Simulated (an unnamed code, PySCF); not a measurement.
Sb(Me)(TeH)2 (CH₅SbTe₂), SMILES [CH3][Sb]([TeH])[TeH]. Atoms are numbered in the order given.

```xyz
9

Sb     0.5562    -0.2726     1.0503
C      2.3024    -1.0693    -0.0206
H      2.3548    -2.1514     0.1639
H      3.2020    -0.5761     0.3733
H      2.2225    -0.8828    -1.0999
Te     0.8688     2.2550    -0.1505
H     -0.1298     2.9524     0.9951
Te    -1.2182    -1.6305    -0.6632
H     -2.4733    -1.4128     0.4202
```
Charge 0, spin multiplicity 1.

Geometry optimised at B3LYP-D3(BJ)/def2-SVP. The structure was generated by enumeration; whether it is a known compound was not checked. The def2 effective core potentials stand for the cores of Sb, Te; spin–orbit coupling is left out.

Two levels are set side by side: PBE-D3(BJ)/def2-SVP (unnamed code) and B3LYP-D3(BJ)/def2-SVP (unnamed code). Each level has its own optimised geometry; the coordinates shown are those of the second. Frequencies come from the Hessian of PySCF at each geometry. Differences are taken from unrounded values.

| quantity | B3LYP-D3(BJ) |
|---|---|
| mean bond length (Å) | 1.809 |
| bond Sb1–C2 (Å) | 2.198 |
| bond Sb1–Te6 (Å) | 2.816 |
| bond Sb1–Te8 (Å) | 2.816 |
| bond C2–H3 (Å) | 1.099 |
| bond C2–H4 (Å) | 1.099 |
| bond C2–H5 (Å) | 1.098 |
| bond Te6–H7 (Å) | 1.672 |
| bond Te8–H9 (Å) | 1.672 |
| highest harmonic wavenumber (cm⁻¹) | 3165 |
| mean harmonic wavenumber (cm⁻¹) | 1039 |
| zero-point energy (kcal/mol) | 31.19 |

Question: What does PBE-D3(BJ) give, and how far is it from B3LYP-D3(BJ)? (An estimate is asked for; the answer gives what the named calculation found.)

Answer: 
| quantity | PBE-D3(BJ) | PBE-D3(BJ) minus B3LYP-D3(BJ) |
|---|---|---|
| mean bond length (Å) | 1.815 | 0.006 |
| bond Sb1–C2 (Å) | 2.202 | 0.004 |
| bond Sb1–Te6 (Å) | 2.816 | 0.000 |
| bond Sb1–Te8 (Å) | 2.816 | 0.000 |
| bond C2–H3 (Å) | 1.107 | 0.008 |
| bond C2–H4 (Å) | 1.107 | 0.008 |
| bond C2–H5 (Å) | 1.106 | 0.008 |
| bond Te6–H7 (Å) | 1.682 | 0.010 |
| bond Te8–H9 (Å) | 1.682 | 0.010 |
| highest harmonic wavenumber (cm⁻¹) | 3112 | -53 |
| mean harmonic wavenumber (cm⁻¹) | 1014 | -25 |
| zero-point energy (kcal/mol) | 30.43 | -0.75 |

Exact exchange shortens and stiffens bonds; PBE has none. Differences between two approximate levels are no errors against the true value.
